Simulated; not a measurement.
A set of 12 reactions (substitution), with CCSD(T)/CBS values in kJ/mol:

| reaction | ΔE |
| --- | --- |
| `[CH3][GeH]1[CH2][NH]1` + H₂Se → `C[SeH]` + `[CH2]1[NH][GeH2]1` | 43.2 |
| `C=CCCC(C)C` + H₂S → `CC(C)CS` + `C=CC` | 7.5 |
| `CCNC=O` + `N=C(N)N` → `NC(N)=NC=O` + `CCN` | 8.3 |
| `N[SiH2]C(O)=[Se]` + H–F → `OC(F)=[Se]` + `N[SiH3]` | 67.6 |
| `[NH2][AlH][O]C[SiH3]` + `OCO` → `OCOC[SiH3]` + `[NH2][AlH][OH]` | -14.8 |
| `C=CCCC(C)C` + `N[CH2][GaH2]` → `C=CN[CH2][GaH2]` + `CCC(C)C` | -42.7 |
| `CCNC=O` + `[CH3][Sn]([OH])([Cl])[Cl]` → `CC[O][Sn]([CH3])([Cl])[Cl]` + `NC=O` | 27.1 |
| `O=C(O)c1cccc2ccccc12` + HI → `Ic1cccc2ccccc12` + `O=CO` | 24.0 |
| `C/N=C(/C)F` + `CC[TeH]` → `CC[Te]C` + `C/N=C\F` | 16.9 |
| `CCNC=O` + `C[NH][InH2]` → `C[N](C)[InH2]` + `CNC=O` | 33.4 |
| `C=CCCC(C)C` + H₂S → `CC(C)CCS` + `C=C` | 19.6 |
| `C=[C](Cl)[GeH3]` + HBr → `C=[C]([GeH3])Br` + HCl | -8.2 |

Isolated molecules relaxed with PBE0-D4/def2-TZVP; ΔE leaves out vibrations. CCSD(T)/CBS adds triple-zeta CCSD(T) − MP2 to the extrapolated MP2 energy (def2 sets, frozen cores). This one scheme is used for every species. Double bonds are as drawn, so ΔE can hold a change between cis and trans. Functionals use def2-TZVPP. B3LYP here is the variant with VWN-RPA as its local correlation; programs differ in this. def2 core potentials past Kr. For Br, Ga, Ge, I, In, Se, Sn, Te outer-core shells are correlated without core-valence functions, which leaves a few kJ/mol of doubt a bond. Scalar relativity is left out up to krypton. Each species was taken in one conformer, which may not be the lowest.

**Question.** Give the mean, mean absolute and largest difference (level minus CCSD(T)/CBS, kJ/mol) for: PBE-D4, r2SCAN-D4, PBE0-D4, B3LYP-D4, B2PLYP, PBE, r2SCAN, PBE0, MP2/def2-TZVPP, SCS-MP2/def2-TZVPP, CCSD/def2-TZVPP, CCSD(T)/def2-TZVPP, HF/CBS(def2), MP2/CBS(def2). (Estimate.)

**Answer.** The calculation gave: 
```csv
level,mean,mean absolute,largest
PBE-D4,-4.0,6.6,-21.6
r2SCAN-D4,-3.0,7.4,-24.8
PBE0-D4,-1.8,6.1,-17.4
B3LYP-D4,-2.0,5.4,-16.6
B2PLYP,-1.6,3.9,-19.1
PBE,-3.8,7.3,-25.8
r2SCAN,-3.2,7.6,-27.0
PBE0,-1.6,7.2,-24.8
MP2/def2-TZVPP,-2.1,2.9,-11.3
SCS-MP2/def2-TZVPP,-1.4,2.6,-10.7
CCSD/def2-TZVPP,1.0,3.5,-13.1
CCSD(T)/def2-TZVPP,-0.4,2.4,-8.9
HF/CBS(def2),3.1,11.4,-42.1
MP2/CBS(def2),-1.7,3.6,-13.6
```

The largest T1 diagnostic in the set is 0.017, for `C[N](C)[InH2]` (customary mark 0.02).

CCSD(T)/CBS is a level of theory with its own doubt, and the functionals carry their triple-zeta basis error, so these figures describe this set and don't rank the functionals.

Wall-clock times of runs on species here (2 to 21 atoms): PBE-D4/def2-TZVPP single point (43 runs), 0.2 to 29 s each on 2 to 5 threads, plus one NVIDIA H100 GPU for 8 of the runs; B3LYP-D4/def2-TZVPP single point (43 runs), 0.25 to 16 s each on 2 to 5 threads, plus one NVIDIA H100 GPU for 8 of the runs; PBE0-D4/def2-TZVP relaxation (43 runs), 0.6 s to 2.3 min each on 2 to 5 threads, plus one NVIDIA H100 GPU for 8 of the runs; PBE0-D4/def2-TZVP vibrational analysis (33 runs), 1.2 s to 3.5 min each on 2 to 4 threads, plus one NVIDIA H100 GPU for one of the runs. They ran on various AMD EPYC, Arm Neoverse and Intel Xeon processors (where recorded). Some hosts and some GPUs were shared, and the program was a development build.
